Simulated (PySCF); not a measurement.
**Different ions with NCO ligands: tetrahedral complexes compared**

All values are computed with PySCF: state-averaged CASSCF of the d shell with SC-NEVPT2, spin-free X2C, triple-zeta basis on the metal and double-zeta on the ligands, mean-field spin-orbit coupling; DFT geometries.

```
     complex  point group  M–L / Å  L–M–L / °          solvent
[Fe(NCO)4]2-          D2d     2.01    107–114            water
[Mn(NCO)4]2-           Cs     2.06        109            water
 [Fe(NCO)4]-          C3v     1.91        109  dichloromethane
[Cu(NCO)4]2-          D2d     1.96     99–135            water
  [V(NCO)4]-           Td     1.91        109  dichloromethane
[Ni(NCO)4]2-          C2v     1.96    104–131            water
```

Question: Rank by the spin-orbit constant ζ, lowest first.
A. [Cu(NCO)4]2-
B. [Fe(NCO)4]-
C. [Fe(NCO)4]2-
D. [Ni(NCO)4]2-
E. [V(NCO)4]-
F. [Mn(NCO)4]2-

Answer: E (175 cm⁻¹), F (302 cm⁻¹), C (396 cm⁻¹), B (422 cm⁻¹), D (642 cm⁻¹), A (800 cm⁻¹).

Question: What are the ground states and moments?

Answer: 
```json
{"complex": "[Fe(NCO)4]2-", "shell": "d6", "ground state (NEVPT2)": "5A1 (from 5E)", "total orbital splitting (CASSCF fit) / cm⁻¹": "5015", "μeff(300 K) / μB": "5.17"}
{"complex": "[Mn(NCO)4]2-", "shell": "d5", "ground state (NEVPT2)": "6A' (from 6A1)", "total orbital splitting (CASSCF fit) / cm⁻¹": "3953", "μeff(300 K) / μB": "5.92"}
{"complex": "[Fe(NCO)4]-", "shell": "d5", "ground state (NEVPT2)": "6A1", "total orbital splitting (CASSCF fit) / cm⁻¹": "6130", "μeff(300 K) / μB": "5.92"}
{"complex": "[Cu(NCO)4]2-", "shell": "d9", "ground state (NEVPT2)": "2B2 (from 2T2)", "total orbital splitting (CASSCF fit) / cm⁻¹": "7751", "μeff(300 K) / μB": "2.08"}
{"complex": "[V(NCO)4]-", "shell": "d2", "ground state (NEVPT2)": "3A2", "total orbital splitting (CASSCF fit) / cm⁻¹": "7764", "μeff(300 K) / μB": "2.80"}
{"complex": "[Ni(NCO)4]2-", "shell": "d8", "ground state (NEVPT2)": "3B2 (from 3T1)", "total orbital splitting (CASSCF fit) / cm⁻¹": "5710", "μeff(300 K) / μB": "3.73"}
```

In [Fe(NCO)4]2-, [Mn(NCO)4]2-, [Fe(NCO)4]-, [Cu(NCO)4]2-, [Ni(NCO)4]2- the symmetry is lower than cubic, so the total splitting isn't 10Dq alone: it holds the effect of the lower symmetry too.

Timing: 6 timed runs behind this (inputs of 13 atoms) needed 28 to 55 s of wall time each (median 37 s), on one thread of Arm Neoverse V1 or Intel Xeon Platinum 8488C. The hosts were shared with other jobs.
